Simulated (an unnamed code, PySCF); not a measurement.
CH$_{4}$OSn, singlet, geometry from GFN2-xTB (such geometries of metal compounds can be far from the true shape) (all electrons, no relativity). Base run: PySCF with CASSCF(2,4)/STO-3G.

PySCF was given this input:
```python
from pyscf import gto, scf, mcscf
import numpy

mol = gto.Mole()
mol.atom = '''
    Sn   -0.24494226   -0.36362138    0.51519749
    H    -1.89491268   -0.58382949   -0.41661449
    O     0.81411422    0.73246263   -0.77214149
    C     0.84160619    1.37578977   -2.01982171
    H     1.02881711    2.44174510   -1.86993249
    H     1.65157198    0.95699923   -2.62177303
    H    -0.10091442    1.25171441   -2.55549237
'''
mol.basis = 'sto-3g'
mol.verbose = 3
mol.build()

mf = scf.RHF(mol)
mf.kernel()
mc = mcscf.CASSCF(mf, 4, 2)
mc.fix_spin_(ss=0.0)
mc.kernel()
occ = numpy.linalg.eigvalsh(mc.fcisolver.make_rdm1(mc.ci, mc.ncas, mc.nelecas))[::-1]
ss = mc.fcisolver.spin_square(mc.ci, mc.ncas, mc.nelecas)[0]
print('natural occupations', occ.round(4), ' <S^2>', round(ss, 4))
```

Programs used: unnamed code, PySCF; a row that names a program was run with it.

The base run was repeated with changes; each row names its change, and settings that it needs were set with it.

```csv
change,ΔE vs base (mEh),natural occupations,<S^2> of the state
base,0.000,1.94 0.05 0.01 0.00,0.00
state_average = 2 states,-3.469,-,-
"active space = 8 electrons, 6 orbitals",___,___,0.00
correction = SC-NEVPT2,___,1.94 0.05 0.01 0.00,0.00
"active space = 6 electrons, 7 orbitals",-44.086,1.96 1.95 1.94 0.06 0.05 0.03 0.00,0.00
"code = unnamed; correction = SC-NEVPT2, all electrons",-113.3,-,-
"active space = 6 electrons, 8 orbitals",-44.627,1.96 1.95 1.94 0.06 0.05 0.03 0.00 0.00,0.00
start = MP2 natural orbitals,-2.699,1.98 0.02 0.00 0.00,0.00
conv_tol = 1e-5,0.854,1.94 0.04 0.01 0.00,0.00
orbitals = fixed (CASCI); correction = SC-NEVPT2,-113.0,1.95 0.03 0.02 0.00,0.00
solver = newton,1.196,1.95 0.03 0.02 0.00,0.00
```

Problem. What belongs in the gaps?

Solution. 
- active space = 8 electrons, 6 orbitals, ΔE vs base (mEh): -29.934
- active space = 8 electrons, 6 orbitals, natural occupations: 2.00 1.97 1.95 1.94 0.09 0.04
- correction = SC-NEVPT2, ΔE vs base (mEh): -110.4

Active orbitals are taken around the Fermi level unless the row says otherwise; CASSCF can end in different local minima, and two programs can end on different orbitals. State-averaged rows give the lowest state. The base run is not the lowest CASSCF(2,4) solution: the start from MP2 natural orbitals and even the state-averaged run end below it.

The unnamed code warned in this series: the state or the total is in doubt.
